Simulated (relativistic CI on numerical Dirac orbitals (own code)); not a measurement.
# Radial parameters of Rg LXVI

These numbers are calculated, not measured: Dirac-Coulomb-Breit CI, KLI orbitals optimised for each configuration, a model potential for QED, unscaled Slater integrals (own radial code, finite nucleus).

Slater integrals F^k, G^k are unscaled and averaged over j, outside the closed core [Ar] 3d10; ζ comes from projecting the Hamiltonian with its Breit term on Σ l·s of the shell.

- 4s2.4p6.4d9.4f: ζ(4d) = 459680, F^2(4d,4f) = 412940, F^4(4d,4f) = 267010, G^1(4d,4f) = 396280, G^3(4d,4f) = 280860, G^5(4d,4f) = 208690, ζ(4f) = 103410 cm⁻¹; <r>(4d) = 0.2432, <r^2>(4d) = 0.06789, <r>(4f) = 0.2225, <r^2>(4f) = 0.0559 (bohr units).
- 4s2.4p5.4d10.4f: ζ(4p) = 4.4136e+06, F^2(4p,4f) = 422460, G^2(4p,4f) = 323500, G^4(4p,4f) = 240060, ζ(4f) = 103170 cm⁻¹; <r>(4p) = 0.2389, <r^2>(4p) = 0.06526, <r>(4f) = 0.2225, <r^2>(4f) = 0.05589 (bohr units).
- 4s.4p6.4d10.4f: G^3(4s,4f) = 313030, ζ(4f) = 103950 cm⁻¹; <r>(4s) = 0.2213, <r^2>(4s) = 0.05547, <r>(4f) = 0.2224, <r^2>(4f) = 0.05583 (bohr units).

Averages of the first 10 configurations, taken without configuration mixing, which lowers the lowest level and can move excited configurations by several eV; other configurations of the list can lie among them:

```json
{"Configuration": "4s2.4p6.4d10", "Parity": "even", "States": "1", "Average energy above the lowest level (eV)": "0.2"}
{"Configuration": "4s2.4p6.4d9.4f", "Parity": "odd", "States": "140", "Average energy above the lowest level (eV)": "471.4"}
{"Configuration": "4s2.4p5.4d10.4f", "Parity": "even", "States": "84", "Average energy above the lowest level (eV)": "1188.0"}
{"Configuration": "4s.4p6.4d10.4f", "Parity": "odd", "States": "28", "Average energy above the lowest level (eV)": "1972.3"}
{"Configuration": "4s2.4p6.4d9.5s", "Parity": "even", "States": "20", "Average energy above the lowest level (eV)": "1271.6"}
{"Configuration": "4s2.4p6.4d9.5p", "Parity": "odd", "States": "60", "Average energy above the lowest level (eV)": "1614.0"}
{"Configuration": "4s2.4p6.4d9.5d", "Parity": "even", "States": "100", "Average energy above the lowest level (eV)": "1930.9"}
{"Configuration": "4s2.4p5.4d10.5s", "Parity": "odd", "States": "12", "Average energy above the lowest level (eV)": "1989.9"}
{"Configuration": "4p6.4d10.4f2", "Parity": "even", "States": "91", "Average energy above the lowest level (eV)": "3949.6"}
{"Configuration": "4p6.4d9.4f3", "Parity": "odd", "States": "3640", "Average energy above the lowest level (eV)": "4422.2"}
```

The calculation behind this needed 3.2 s (wall time) on one thread of Arm Neoverse N1. The host was shared, so the time is rough.
